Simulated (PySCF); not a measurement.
# Inner-shell spinors of the heavy atoms in SMILES CC#C[BH][SnH3], C3H7BSn

Numbering as in the mapped SMILES `[CH3:1][C:2]#[C:3][BH:4][SnH3:5]`. Each H is labelled by its parent atom.

Calculated values (PySCF integrals, density fitting): core levels, PBE0/pcJ-1 (dyall-v2z on Sn), gas phase, Gaussian nuclear model, structure from PBE0-D3(BJ)/def2-SVP.

Spinor energies are not binding energies: they lack relaxation and carry the functional's self-interaction error, while the splittings of deep shells compare well with spectra.

**Question.** List the spinor energies −ε of Sn5 between 25 eV and 9 keV with their spin–orbit splittings (two-component X2C with spin–orbit coupling (screened-nuclear two-electron part)).

**Answer.** 
```csv
shell,−ε (eV),splitting (eV)
2s,4409.0,
2p1/2,4115.1,230.21
2p3/2,3884.9,
3s,860.6,
3p1/2,741.0,42.51
3p3/2,698.5,
3d3/2,487.8,8.64
3d5/2,479.1,
4s,139.90,
4p1/2,99.61,7.67
4p3/2,91.93,
4d3/2,28.57,1.07
4d5/2,27.50,
```

**Question.** What binding energies does ΔSCF with one localised hole give?

**Answer.** 
```tsv
atom	line	binding energy (eV)	−ε less binding energy (eV)	partner line (eV)
Sn5	3d5/2	489.61	-10.49	3d3/2 498.25
```

−ε falls short of the binding energy where the functional's self-interaction lifts the orbital by more than relaxation lowers the ion. The partner line adds the orbital splitting. Absolute values are off by a few eV, shifts between compounds are better.

Run time: the PySCF run behind this (12 atoms in its input) took 2.1 min of wall time on one thread of Arm Neoverse V1, with a peak memory of 1.5 GiB. The host was shared with other jobs.
